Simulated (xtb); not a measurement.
xtb input (GFN1-xTB):

```bash
xtb mol.xyz --gfn 1 --sp --chrg 1 --uhf 0
```
mol.xyz:
```
2

N     -0.00000000    -0.00000000    -0.56338702
O      0.00000000     0.00000000     0.49296364
```

End of the output:

```
         :::::::::::::::::::::::::::::::::::::::::::::::::::::
         ::                     SUMMARY                     ::
         :::::::::::::::::::::::::::::::::::::::::::::::::::::
         :: total energy              -7.160541238461 Eh    ::
         :: gradient norm              0.045594389855 Eh/a0 ::
         :: HOMO-LUMO gap              6.850323549451 eV    ::
         ::.................................................::
         :: SCC energy                -7.235290899955 Eh    ::
         :: -> electrostatic           0.226373305403 Eh    ::
         :: repulsion energy           0.074874587735 Eh    ::
         :: dispersion energy         -0.000124926241 Eh    ::
         :: halogen bond corr.         0.000000000000 Eh    ::
         :: add. restraining           0.000000000000 Eh    ::
         :: total charge               1.000000000000 e     ::
         :::::::::::::::::::::::::::::::::::::::::::::::::::::

           -------------------------------------------------
          |                Property Printout                |
           -------------------------------------------------

    * Orbital Energies and Occupations

         #    Occupation            Energy/Eh            Energy/eV
      -------------------------------------------------------------
         1        2.0000           -1.3722531             -37.3409
         2        2.0000           -1.2002368             -32.6601
         3        2.0000           -1.1388538             -30.9898
         4        2.0000           -1.1388538             -30.9898
         5        2.0000           -1.0290514             -28.0019 (HOMO)
         6                         -0.7773067             -21.1516 (LUMO)
         7                         -0.7773067             -21.1516
         8                          0.6919555              18.8291
      -------------------------------------------------------------
                  HL-Gap            0.2517448 Eh            6.8503 eV
             Fermi-level           -0.9031791 Eh          -24.5768 eV

  Mulliken/CM5 charges         n(s)   n(p)   n(d)
     1N     0.82481  0.75326   1.616  2.559  0.000
     2O     0.17519  0.24674   1.683  4.141  0.000

Wiberg/Mayer (AO) data.
largest (>0.10) Wiberg bond orders for each atom

 ---------------------------------------------------------------------------
     #   Z sym  total        # sym  WBO       # sym  WBO       # sym  WBO
 ---------------------------------------------------------------------------
     1   7 N    2.738 --     2 O    2.738
     2   8 O    2.738 --     1 N    2.738
 ---------------------------------------------------------------------------

Topologies differ in total number of bonds
Writing topology from bond orders to xtbtopo.mol

 dipole moment from electron density (au)
     X       Y       Z
   0.0000  -0.0000  -0.5263  total (Debye):    1.338

           -------------------------------------------------
          | TOTAL ENERGY               -7.160541238461 Eh   |
          | GRADIENT NORM               0.045594389855 Eh/α |
Note: The following floating-point exceptions are signalling: IEEE_DENORMAL
normal termination of xtb
          | HOMO-LUMO GAP               6.850323549451 eV   |
           -------------------------------------------------

------------------------------------------------------------------------
------------------------------------------------------------------------
 total:
 SCF:
```
